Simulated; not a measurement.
Reactions of ClFGeH4OSi (`F[SiH2][O][GeH2][Cl]`).

Program: an electronic-structure code. Geometries: PBE0-D4/def2-TZVP. ΔE: electronic, gas phase. CCSD(T)/CBS adds triple-zeta CCSD(T) − MP2 to the extrapolated MP2 energy (def2 sets, frozen cores). This one scheme is used for every species. DFT in def2-TZVPP. For Ga, Ge, Se outer-core shells are correlated without core-valence functions, which leaves a few kJ/mol of doubt a bond. Scalar relativity is left out up to krypton. One conformer a species, not always the lowest.

```csv
reaction,CCSD(T)/CBS(def2) (kJ/mol)
`F[SiH2][O][GeH2][Cl]` + CH₃SH → `C[S][GeH2][Cl]` + `O[SiH2]F`,?
`F[SiH2][O][GeH2][Cl]` + `CS[SiH2]O` → `C[S][GeH2][Cl]` + `O[SiH2]O[SiH2]F`,-64
`F[SiH2][O][GeH2][Cl]` + CH₃SH → `S[CH2][GeH2][Cl]` + `O[SiH2]F`,52
`F[SiH2][O][GeH2][Cl]` + `C[SiH](O)O` → `F[SiH2][O][GeH3]` + `O[SiH](O)CCl`,157
`F[SiH2][O][GeH2][Cl]` + H₂Se → `[Cl][GeH2][SeH]` + `O[SiH2]F`,-6
`F[SiH2][O][GeH2][Cl]` + `[OH][Ga]([OH])[Cl]` → `Cl[SiH2][O][GeH2][Cl]` + `[OH][Ga]([OH])[F]`,80
`F[SiH2][O][GeH2][Cl]` + `N[SiH](Cl)Cl` → `[Cl][GeH2][NH][SiH](Cl)Cl` + `O[SiH2]F`,?
`F[SiH2][O][GeH2][Cl]` + `C#C[SiH2]O` → `C#[C][GeH2][Cl]` + `O[SiH2]O[SiH2]F`,-55
```

Problem. Fill in the missing values. (Best estimate.)

Solution. The program gave: `F[SiH2][O][GeH2][Cl]` + CH₃SH → `C[S][GeH2][Cl]` + `O[SiH2]F`: -5.4 kJ/mol; `F[SiH2][O][GeH2][Cl]` + `N[SiH](Cl)Cl` → `[Cl][GeH2][NH][SiH](Cl)Cl` + `O[SiH2]F`: +23.7 kJ/mol.

Largest T1 diagnostic: 0.014, for `[OH][Ga]([OH])[F]`.

Wall-clock times of runs on species here (3 to 10 atoms): PBE0-D4/def2-TZVPP single point (19 runs), 0.35 to 6 s each on 2 to 4 threads, plus one NVIDIA H100 GPU for one of the runs; PBE0-D4/def2-TZVP vibrational analysis (16 runs), 4.5 s to 3 min each on 2 to 4 threads. They ran on various AMD EPYC, Arm Neoverse and Intel Xeon processors (where recorded). Some hosts and some GPUs were shared, and the program was a development build.
